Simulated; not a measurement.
The numbers below are computed, except where a source is named.
Question: Neutral einsteinium: order these configurations by energy. Code: a radial shooting solver on a logarithmic mesh with Libxc functionals. Model: Dirac Kohn-Sham, relativistic LDA (MacDonald-Vosko exchange, VWN5 correlation), spin-unpolarised, spherical densities, finite nucleus; Fermi nuclear charge, rms radius of each element as measured or else 0.836 A^(1/3) + 0.57 fm. Sub-shells are occupied by j as written (lower j first in brackets). [Rn] 5f(5/2: 6, 7/2: 4) 6d(3/2: 1, 5/2: 0) 7s2; [Rn] 5f(5/2: 6, 7/2: 4) 7s2 7p(1/2: 1, 3/2: 0); [Rn] 5f(5/2: 6, 7/2: 5) 6d(3/2: 1, 5/2: 0) 7s1; [Rn] 5f(5/2: 6, 7/2: 5) 7s1 7p(1/2: 1, 3/2: 0); [Rn] 5f(5/2: 6, 7/2: 5) 7s2.

Answer: From the lowest, in eV above it: [Rn] 5f(5/2: 6, 7/2: 5) 7s2 0.000; [Rn] 5f(5/2: 6, 7/2: 5) 7s1 7p(1/2: 1, 3/2: 0) 2.866; [Rn] 5f(5/2: 6, 7/2: 5) 6d(3/2: 1, 5/2: 0) 7s1 3.101; [Rn] 5f(5/2: 6, 7/2: 4) 6d(3/2: 1, 5/2: 0) 7s2 4.213; [Rn] 5f(5/2: 6, 7/2: 4) 7s2 7p(1/2: 1, 3/2: 0) 5.057.

Timing: 5 timed runs behind this took 0.31 to 5.5 s of wall time each (median 0.32 s), on one thread (processor not recorded).
